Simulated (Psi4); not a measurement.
Psi4 was given this input:
```
memory 2 GB

molecule {
1 2
  N     3.09447207    0.54569994    0.08552880
  C     1.97027113    0.34405098    0.09827211
  C     0.58290560    0.10911407   -0.06534538
  C    -0.29752988    1.20037873    0.01070762
  C    -1.64940850    0.93943794    0.12467921
  C    -2.09840019   -0.37517664    0.00812351
  C    -1.22169602   -1.45682642   -0.06125818
  C     0.13389680   -1.21669448   -0.17684443
  H     0.07376209    2.21515404    0.03562928
  H    -2.34191656    1.75993276    0.25167831
  H    -3.15939126   -0.55266667   -0.14507906
  H    -1.58608738   -2.47460941   -0.07689969
  H     0.83209500   -2.03341530   -0.29403714
}

set basis sto-3g
set reference uks

energy('pbe0')
print_variables()
```

What does this run give for the total energy, nuclear repulsion energy?


The total energy is -319.801160 Ha and the nuclear repulsion energy is 301.6052 Eh.

The total energy belongs to the state on which the SCF converged, which isn't shown to be the lowest. The nuclear repulsion energy depends only on the nuclei and their positions.

Roughly what does it cost on one core?

roughly 15 core-seconds.
